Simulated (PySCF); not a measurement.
# `FB(F)[SiH2][SeH]`, BF$_{2}$H$_{3}$SeSi: coupling constants with relativity

Cartesian coordinates in Å; atom numbers follow the order of the lines, from 1:
```xyz
8

F     0.0323   -2.4985    0.0910
B    -0.4199   -1.2617    0.1078
F    -1.7173   -1.1097    0.2854
Si    0.8136    0.3405   -0.0932
Se   -0.4539    2.1778   -0.5932
H     1.6121    0.5107    1.1612
H     1.7717    0.1432   -1.2210
H    -1.5839    1.6800    0.2092
```

Calculated values (PySCF 2.14 with density-fitted X2C routines): indirect couplings, PBE0/pcJ-1 (dyall-v2z on Se, pcJ-1 with s functions decontracted on Si), isolated molecule, finite nuclei, structure from PBE0-D3(BJ)/def2-SVP.

Non-relativistic values:
```json
{"coupling": "1J(77Se,29Si)", "atoms": "Se5 – Si4", "J (Hz)": "124.1"}
{"coupling": "1J(77Se,1H)", "atoms": "Se5 – H8", "J (Hz)": "-6.5"}
{"coupling": "2J(77Se,11B)", "atoms": "Se5 – B2", "J (Hz)": "-2.4"}
{"coupling": "2J(77Se,1H)", "atoms": "Se5 – H6/H7", "J (Hz)": "24.9"}
{"coupling": "3J(77Se,19F)", "atoms": "Se5 – F1/F3", "J (Hz)": "-5.9"}
```

Q: What do two-component X2C with spin–orbit coupling give?

A: 
| coupling | atoms | with spin–orbit (Hz) |
| --- | --- | --- |
| 1J(77Se,29Si) | Se5 – Si4 | 144.5 |
| 1J(77Se,1H) | Se5 – H8 | -45.3 |
| 2J(77Se,11B) | Se5 – B2 | -3.8 |
| 2J(77Se,1H) | Se5 – H6/H7 | 25.3 |
| 3J(77Se,19F) | Se5 – F1/F3 | -6.7 |

The largest listed coupling, 1J(77Se,29Si), ends at 1.16 times its non-relativistic value. Couplings to Si carry a basis uncertainty of about 7 % in this double-zeta set. Equivalent partners are averaged, as under fast rotation. In the static structure 2J(77Se,1H) spreads over 6.2, 44.3 Hz. In the static structure 3J(77Se,19F) spreads over -8.5, -4.9 Hz.

Of two timed runs behind this (inputs of 8 atoms), the shorter took 2.1 min of wall time and the longer 3.2 min, on one thread of Arm Neoverse N1. The hosts were shared with other jobs.
